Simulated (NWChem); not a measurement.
|  | SMILES | formula | geometry optimised at |
|---|---|---|---|
| A | O[SiH](O)S | SiH4SO2 | PBE0/def2-SVP |
| B | O[Si](F)(Cl)Cl | SiHOCl2F | PBE-D3(BJ)/def2-SVP |
| C | [SiH3]O[SiH2]Cl | Si2H5OCl | PBE0/def2-SVP |
| D | C#CC1=C[SiH2]O1 | C4H4OSi | PBE0/def2-SVP |

Q: Rank by solvation free energy in water, lowest first, as NWChem gives it at PBE0/def2-SVP with SMD on gas-phase geometries. Flexible species stand in one conformer each, which need not be the lowest.

A: A (-8.7 kcal/mol), B (-4.3 kcal/mol), D (-0.8 kcal/mol), C (1.9 kcal/mol)
